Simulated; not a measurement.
## bis(dithiolene) complexes: computed trends

4 gas-phase species were relaxed and their properties computed with B3LYP-D3(BJ)/def2-SVPD // r2SCAN-D4/def2-SVP. The level after // gave the geometry. B3LYP has the VWN-RPA correlation part, as in Gaussian.

Orbital energies are measured against the vacuum level. In the def2 sets, heavy atoms carry core potentials.

A: [Au(mnt)2]- (17 atoms, charge -1, multiplicity 1)
B: [Pt(mnt)2] (17 atoms, charge 0, multiplicity 1)
C: [Ni(edt)2] (13 atoms, charge 0, multiplicity 1)
D: [Au(edt)2]- (13 atoms, charge -1, multiplicity 1)

```csv
species,HOMO (eV),LUMO (eV),HOMO–LUMO gap (eV),mean distance from the central atom to its bonded neighbours (Å)
A,-3.40,-1.16,2.24,2.358
B,-7.81,-6.02,1.79,2.290
C,-6.30,-4.32,1.98,2.150
D,-1.31,–,–,2.368
```

The HOMO runs from -7.81 eV (B) to -1.31 eV (D), a spread of 6.50 eV. The LUMO runs from -6.02 eV (B) to -1.16 eV (A), a spread of 4.86 eV. The HOMO–LUMO gap runs from 1.79 eV (B) to 2.24 eV (A), a spread of 0.45 eV. The mean distance from the central atom to its bonded neighbours runs from 2.150 Å (C) to 2.368 Å (D), a spread of 0.218 Å.

PBE-D3(BJ)/def2-SVPD // r2SCAN-D4/def2-SVP minus the first level at the same geometries, species by species (eV):

```
species  HOMO–LUMO gap
-------  -------------
A                -1.25
B                -0.77
C                -0.78
D                    –
```

The mean shift of the HOMO–LUMO gap is -0.93 eV.

Limits: lone species in the gas phase, one start for each with no search for lower structures at the DFT level, an assumed multiplicity for some, no frequency check at the DFT level, no zero-point, thermal or spin–orbit terms unless named.

Codes: unnamed code.
